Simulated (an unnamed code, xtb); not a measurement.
## C4H7NOS: which of two isomers lies lower

We compare a, `C=C(SC)C(N)=O`, a singlet, with b, `CC(=S)N(C)C=O`, a singlet. Both are isolated molecules in the gas phase, relaxed with r2SCAN-D4/def2-SVP, each in the lowest conformer that the search found.

Estimate which is lower in electronic energy at CCSD(T)/def2-SVP + ΔMP2/def2-TZVPP, and by roughly how much.

Too close to call at this level: CCSD(T)/def2-SVP + ΔMP2/def2-TZVPP gives E(b) − E(a) = −0.83 kcal/mol.

The same difference at several levels:

```csv
level,geometry,E(b) − E(a) (kcal/mol),departure from the last row (kcal/mol),"job, with rough time for the two"
GFN2-xTB,GFN2-xTB,−21.61,−20.78,optimisation
HF/STO-3G,GFN2-xTB,−5.48,−4.64,"single point, 0.38 s"
r2SCAN-D4/def2-SVP//GFN2-xTB,GFN2-xTB,−6.04,−5.21,"single point, 3.8 s"
r2SCAN-D4/def2-SVP,r2SCAN-D4/def2-SVP,−5.75,−4.92,"optimisation, 43 s"
HF/def2-SVP,r2SCAN-D4/def2-SVP,−1.46,−0.62,part of the CCSD(T) run
MP2/def2-SVP,r2SCAN-D4/def2-SVP,−6.40,−5.57,part of the CCSD(T) run
CCSD(T)/def2-SVP,r2SCAN-D4/def2-SVP,−5.48,−4.65,single point
CCSD(T)/def2-SVP + ΔMP2/def2-TZVPP,r2SCAN-D4/def2-SVP,−0.83,,"single point, 68 s"
```

As drawn, b has 1 C=S, 2 C–N, 2 C–H in place of 1 C=C, 2 C–S, 2 N–H.

The largest departure from CCSD(T)/def2-SVP + ΔMP2/def2-TZVPP is that of GFN2-xTB, 20.78 kcal/mol. The last row adds to CCSD(T) the change of the MP2 difference between the two basis sets, here +4.65 kcal/mol, a large step that makes the value less sure.

With thermal terms from frequencies at re-optimised GFN2-xTB minima (ideal gas, soft modes damped towards free rotors, one conformer each, 298.15 K, 1 atm): the zero-point term adds +1.56 kcal/mol; ΔH is +0.24 and ΔG +1.35 kcal/mol.

The correlated steps freeze 11 core orbitals. Codes used: unnamed code, xtb 6.7.1; the last row on 4 threads of Arm Neoverse V1 on a shared host.
